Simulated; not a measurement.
## Which is lower?

The two ends of one reaction step of C$_{2}$H$_{8}$InN, closed shell (PBE0-D4/def2-TZVP).

A:

In1  (-0.055, -0.027, -0.039)
C2  (1.095, -1.509, 1.008)
N3  (-1.564, -0.775, -1.156)
H4  (-1.780, -1.754, -1.242)
C5  (0.121, 2.114, -0.103)
H6  (1.086, -1.311, 2.082)
H7  (2.133, -1.491, 0.672)
H8  (0.685, -2.503, 0.830)
H9  (-2.192, -0.219, -1.712)
H10  (0.065, 2.532, 0.903)
H11  (1.082, 2.402, -0.534)
H12  (-0.677, 2.542, -0.709)
(Å)

B:

In1  (-1.024, 0.648, -0.838)
C2  (0.808, -1.648, 0.756)
N3  (-1.945, -0.905, -1.412)
H4  (-0.049, -1.919, 0.136)
C5  (0.242, 2.109, 0.011)
H6  (0.500, -0.977, 1.561)
H7  (1.579, -1.169, 0.151)
H8  (1.224, -2.552, 1.199)
H9  (-2.722, -0.680, -2.036)
H10  (0.160, 2.081, 1.098)
H11  (1.275, 1.914, -0.280)
H12  (-0.049, 3.097, -0.345)
(Å)

Computed with an electronic-structure code (basis: def2-TZVPP); correlated methods freeze the cores. Filled d shells of the heavier atoms are correlated. Core potentials replace the inner electrons of the atoms past krypton. The def2 sets are not built for correlating such inner shells, so the correlated values are less sure here. B3LYP uses VWN-RPA correlation.

Which structure is lower at CCSD(T), and by how much? (An estimate is asked for; the value comes from the calculation.)

The calculation gives: A, by 39.72 kcal/mol (electronic energy, against the other). By their contacts, A is C₂H₈InN ([CH3][In]([CH3])[NH2]) and B is a complex of CH₄InN ([CH3][In][NH]) + CH₄.

All methods give the same order:

| method | E(B) − E(A) (kcal/mol) |
| --- | --- |
| SPW92 | 40.25 |
| PBE-D4 | 34.54 |
| BLYP-D4 | 30.75 |
| r2SCAN-D4 | 37.95 |
| B97M-V | 36.77 |
| PBE0-D4 | 41.85 |
| B3LYP-D4 | 37.35 |
| r2SCAN0-D4 | 43.65 |
| BHLYP-D4 | 45.22 |
| CAM-B3LYP-D4 | 43.02 |
| wB97X-V | 45.41 |
| wB97M-V | 44.79 |
| B2PLYP | 36.86 |
| PBE-QIDH | 43.69 |
| RPA on PBE | 36.43 |
| HF | 52.07 |
| MP2 | 37.46 |
| CCSD | 43.21 |
| CCSD(T) | 39.72 |

The T1 diagnostic stays at or below 0.021. The restricted Hartree–Fock reference is unstable towards an unrestricted one at one or more of these structures.

Labels in which every atom is bracketed show which atoms are joined, not bond orders.

For scale, one of the runs: CCSD(T)/def2-TZVPP, 255 basis functions, launched by `dft run in.yaml --threads 8 --pin off --events-out ev --progress --plain --max-ram 19148MiB`. Time: 110 s of wall clock on 8 CPU threads of an Arm Neoverse V2; the host was shared. Peak host memory: 6.3 GiB.
